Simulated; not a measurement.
The numbers below are computed, except where a source is named.
I4+, 49 electrons, occupied as [Kr] 4d10 5s2 5p1. Level of theory: Dirac Kohn-Sham, BP86, spin-unpolarised, spherical densities, finite nucleus; open shells are shared between the two j in proportion to 2j + 1; Fermi nuclear charge, rms radius 4.75 fm (a radial shooting solver on a logarithmic mesh with Libxc functionals).

Normalised radial functions P(r) = r R(r) (large component), r in bohr:

| r | 4p3/2 | 4d3/2 |
|---|---|---|
| 0.001452 | 0.0018 | 0.0000 |
| 0.001921 | 0.0030 | 0.0000 |
| 0.002541 | 0.0051 | 0.0001 |
| 0.003362 | 0.0087 | 0.0001 |
| 0.004449 | 0.0146 | 0.0003 |
| 0.005886 | 0.0243 | 0.0005 |
| 0.007788 | 0.0400 | 0.0011 |
| 0.01031 | 0.0648 | 0.0023 |
| 0.01363 | 0.1026 | 0.0048 |
| 0.01804 | 0.1576 | 0.0100 |
| 0.02387 | 0.2326 | 0.0203 |
| 0.03158 | 0.3245 | 0.0403 |
| 0.04179 | 0.4183 | 0.0770 |
| 0.05529 | 0.4796 | 0.1402 |
| 0.07316 | 0.4521 | 0.2395 |
| 0.0968 | 0.2753 | 0.3755 |
| 0.1281 | -0.0669 | 0.5246 |
| 0.1695 | -0.4771 | 0.6235 |
| 0.2242 | -0.7212 | 0.5731 |
| 0.2967 | -0.5404 | 0.2864 |
| 0.3925 | 0.1041 | -0.2219 |
| 0.5194 | 0.8787 | -0.7783 |
| 0.6872 | 1.2850 | -1.1212 |
| 0.9093 | 1.1176 | -1.0934 |
| 1.203 | 0.6448 | -0.7833 |
| 1.592 | 0.2458 | -0.4147 |
| 2.106 | 0.0579 | -0.1553 |
| 2.787 | 0.0074 | -0.0373 |
| 3.687 | 0.0004 | -0.0049 |
| 4.879 | 0.0000 | -0.0003 |
| 6.455 | 0.0000 | 0.0000 |

4p3/2: eigenvalue -169.23 eV, 2 radial nodes at r = 0.122, 0.378 bohr, <r> = 0.799 bohr, 90 % of the charge inside 1.17 bohr. 4d3/2: eigenvalue -96.132 eV, 1 radial node at r = 0.351 bohr, <r> = 0.906 bohr, 90 % of the charge inside 1.38 bohr.

Time and hardware: the run behind this needed 0.12 s of wall time on one thread (processor not recorded).
